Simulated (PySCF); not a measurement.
A survey of 17O NMR shifts

- GIAO PBE0/pcSseg-1 shieldings
- GFN2-xTB structure
- program: PySCF
- one conformer, equivalent nuclei averaged, in vacuum, no relativistic terms

Shieldings were converted by a linear fit to measured shifts: 17O (scatter 10.7 ppm rms, 12.2 ppm with the 3 outliers that the fit left out vs liquid water, solution or neat liquid). A few per cent of atoms miss by over 2 rms, more outside the fitted compound classes.

Task: Give the 17O shifts of `COC(=O)CC(=O)[SiH2]CCl`, `CC(=O)OCC(=O)[SiH2]CCl`, `Cc1ccc(Cl)oc1=O`, `CCS(=O)(=O)O`, `CS[C@@H](C)[S@@](C)=O`, `CC[C@@H]1OCC[C@H](F)O1`.

Result: 
```tsv
compound	environment	δ (ppm)
[CH3:1][O:2][C:3](=[O:4])[CH2:5][C:6](=[O:7])[SiH2:8][CH2:9][Cl:10]	O7: carbonyl oxygen	736.0
[CH3:1][O:2][C:3](=[O:4])[CH2:5][C:6](=[O:7])[SiH2:8][CH2:9][Cl:10]	O4: ester carbonyl oxygen	354.0
[CH3:1][O:2][C:3](=[O:4])[CH2:5][C:6](=[O:7])[SiH2:8][CH2:9][Cl:10]	O2: ester alkoxy oxygen	143.1
[CH3:1][C:2](=[O:3])[O:4][CH2:5][C:6](=[O:7])[SiH2:8][CH2:9][Cl:10]	O7: carbonyl oxygen	719.6
[CH3:1][C:2](=[O:3])[O:4][CH2:5][C:6](=[O:7])[SiH2:8][CH2:9][Cl:10]	O3: ester carbonyl oxygen	365.0
[CH3:1][C:2](=[O:3])[O:4][CH2:5][C:6](=[O:7])[SiH2:8][CH2:9][Cl:10]	O4: ester alkoxy oxygen	139.2
[CH3:1][c:2]1[cH:3][cH:4][c:5]([Cl:6])[o:7][c:8]1=[O:9]	O9: carbonyl oxygen	345.8
[CH3:1][c:2]1[cH:3][cH:4][c:5]([Cl:6])[o:7][c:8]1=[O:9]	O7: ring oxygen	252.1
[CH3:1][CH2:2][S:3](=[O:4])(=[O:5])[OH:6]	O4/5: S=O oxygen (×2)	171.7
[CH3:1][CH2:2][S:3](=[O:4])(=[O:5])[OH:6]	O6: oxygen bonded to S, H	141.7
CS[C@@H](C)[S@@](C)=O	S=O oxygen	12.7
[CH3:1][CH2:2][C@@H:3]1[O:4][CH2:5][CH2:6][C@H:7]([F:8])[O:9]1	O9: ether oxygen	85.7
[CH3:1][CH2:2][C@@H:3]1[O:4][CH2:5][CH2:6][C@H:7]([F:8])[O:9]1	O4: ether oxygen	44.3
```

Task: Order these by 17O shift, lowest first.
A. O=C([SiH3])/C=C\F
B. CC(C)[Si@H](N)C(N)=O
C. C/C=C(/CO)CCl
D. CC#C[SiH2][SiH2][C@@H](F)OC
E. CCC[Si@H](N)NC=O

Result: C (5.7 ppm, alcohol oxygen), D (37.5 ppm, ether oxygen), E (357.2 ppm, amide-type carbonyl oxygen), B (415.5 ppm, amide-type carbonyl oxygen), A (763.2 ppm, carbonyl oxygen).

In solution the two oxygens of a carboxylic acid give one averaged line by proton exchange, and hydrogen bonding shields acid and N–H amide carbonyl oxygens by tens of ppm; neither is in these numbers.

Cost: 11 timed runs behind this (PBE0/pcSseg-1 NMR shielding; inputs of 11 to 20 atoms) needed 14 to 90 s of wall time each (median 29 s), on one thread of various AMD EPYC, Arm Neoverse and Intel Xeon processors (where recorded). Some hosts were shared, so the times are rough.
